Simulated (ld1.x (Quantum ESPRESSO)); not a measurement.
## Building the TM potential for Fe (PW91, scalar-relativistic).

The input file (ld1.x (Quantum ESPRESSO) 7.5):

```
&input
   title='Fe', zed=26., rel=1, dft='PW91', iswitch=3,
   config='[Ar] 3d6 4s1 4p0',
   nld=3, rlderiv=2.20, eminld=-7.0, emaxld=5.0, deld=0.02
 /
 &inputp
   pseudotype=2, tm=.true., lloc=-1, rcloc=0.70,
   nlcc=.false.,
   file_pseudopw='Fe.UPF', file_wfcaegen='ae.wfc', file_wfcncgen='nc.wfc', file_beta='beta', file_chi='chi'
 /
3
4S  1  0   1.00   0.00  2.00  2.00  0.0
3P  2  1   6.00   0.00  0.90  0.90  0.0
3D  3  2   6.00   0.00  1.10  1.10  0.0
 &test
   configts(1)='3p6 3d6 4s1 4p0'
 /
```

Command:

```bash
ld1.x < Fe.in > Fe.out
```

The program printed (shortened: banner, matrices, multipoles, cross overlaps and the repeated all-electron block are left out):

```
Program LD1 v.7.5
     --------------------------- All-electron run ----------------------------

     Fe
     scalar relativistic calculation

     atomic number is 26.00
     dft =PW91   lsd =0 sic =0 latt =0  beta=0.20 tr2=1.0E-14
     Exchange-correlation= PW91
                           (   1   4   2   2   0   0   0)
     mesh =1191 r(mesh) = 101.18024 a.u. xmin = -7.00 dx = 0.01250
     1 Ry =  13.60569312 eV, c = 137.03599908

     n l     nl                  e(Ry)          e(Ha)          e(eV)
     1 0     1S 1( 2.00)      -515.1650      -257.5825     -7009.1763
     2 0     2S 1( 2.00)       -60.8814       -30.4407      -828.3341
     2 1     2P 1( 6.00)       -51.9819       -25.9910      -707.2500
     3 0     3S 1( 2.00)        -7.5382        -3.7691      -102.5620
     3 1     3P 1( 6.00)        -5.0455        -2.5228       -68.6479
     3 2     3D 1( 6.00)        -1.1796        -0.5898       -16.0487
     4 0     4S 1( 1.00)        -0.9106        -0.4553       -12.3895
     4 1     4P 1( 0.00)        -0.5434        -0.2717        -7.3934

     final scf error:  8.8E-15 reached in  32 iterations

     Etot =   -2544.938437 Ry,   -1272.469219 Ha,  -34625.651397 eV

     Ekin =    2575.352303 Ry,    1287.676152 Ha,   35039.453124 eV
     Encl =   -6069.570700 Ry,   -3034.785350 Ha,  -82580.716330 eV
     Eh   =    1060.694451 Ry,     530.347225 Ha,   14431.483193 eV
     Exc  =    -111.414492 Ry,     -55.707246 Ha,   -1515.871384 eV

     normalization and overlap integrals

     s(1S/1S) =  1.000000  <r> =   0.0585  <r2> =    0.0046  r(max) =   0.0385
     s(2S/2S) =  1.000000  <r> =   0.2669  <r2> =    0.0841  r(max) =   0.2213
     s(2P/2P) =  1.000000  <r> =   0.2355  <r2> =    0.0682  r(max) =   0.1790
     s(3S/3S) =  1.000000  <r> =   0.8110  <r2> =    0.7597  r(max) =   0.6990
     s(3P/3P) =  1.000000  <r> =   0.8580  <r2> =    0.8689  r(max) =   0.7167
     s(3D/3D) =  1.000000  <r> =   1.1111  <r2> =    1.6345  r(max) =   0.7078
     s(4S/4S) =  1.000000  <r> =   2.7074  <r2> =    8.4055  r(max) =   2.2920
     s(4P/4P) =  1.000000  <r> =   3.4605  <r2> =   13.8264  r(max) =   2.8346

     ------------------------ End of All-electron run ------------------------

     --------------------- Generating NC pseudopotential ---------------------

      Generating local potential from pseudized AE potential:
      Matching radius rcloc =   0.7000

      Local pseudo, rcloc= 0.699 Estimated cut-off energy=    49.63 Ry

      Wfc   4S  rcut= 1.998  Using Troullier-Martins method

      Wfc   3P  rcut= 0.898  Using Troullier-Martins method

      Wfc   3D  rcut= 1.096  Using Troullier-Martins method

     ------------------- End of pseudopotential generation -------------------

     Computing logarithmic derivative in   2.19388
     Message from routine run_pseudo:
     Warning: convergence not achieved
     Computing logarithmic derivative in   2.19388
     Computing the partial wave expansion
     R is outside the sphere for l=    0 j= 0.00
     R is outside the sphere for l=    1 j= 0.00
     R is outside the sphere for l=    2 j= 0.00

     ---------------------- Testing the pseudopotential ----------------------

     Fe
     scalar relativistic calculation

     atomic number is 26.00   valence charge is 14.00
     dft =PW91   lsd =0 sic =0 latt =0  beta=0.20 tr2=1.0E-14
     mesh =1191 r(mesh) = 101.18024 xmin = -7.00 dx = 0.01250

     n l     nl             e AE (Ry)        e PS (Ry)    De AE-PS (Ry)
     2 1     3P   1( 6.00)       -5.04553       -5.04563        0.00011
     3 2     3D   1( 6.00)       -1.17956       -1.17956       -0.00000
     1 0     4S   1( 1.00)       -0.91061       -0.91061        0.00000
     3 1     4P   1( 0.00)       -0.54340       -0.54482        0.00141

     eps = 4.6E-11  iter =201

     Etot =   -2544.938437 Ry,   -1272.469219 Ha,  -34625.651397 eV
     Etotps =  -177.053763 Ry,     -88.526881 Ha,   -2408.939165 eV

     Ekin =     123.584466 Ry,      61.792233 Ha,    1681.452321 eV
     Encl =    -437.439816 Ry,    -218.719908 Ha,   -5951.671901 eV
     Ehrt =     144.905555 Ry,      72.452778 Ha,    1971.540516 eV
     Ecxc =     -20.446015 Ry,     -10.223008 Ha,    -278.182209 eV
     Epseu=      12.342047 Ry,       6.171024 Ha,     167.922108 eV

     ---------------------- End of pseudopotential test ----------------------
```

Note: ghost state, extra bound levels that the all-electron valence spectrum of the same l lacks: s at -367.0 eV. A true bound ghost makes a file unfit for plane-wave use.

Generation and configuration tests took about 6 s on one core of a shared server CPU.
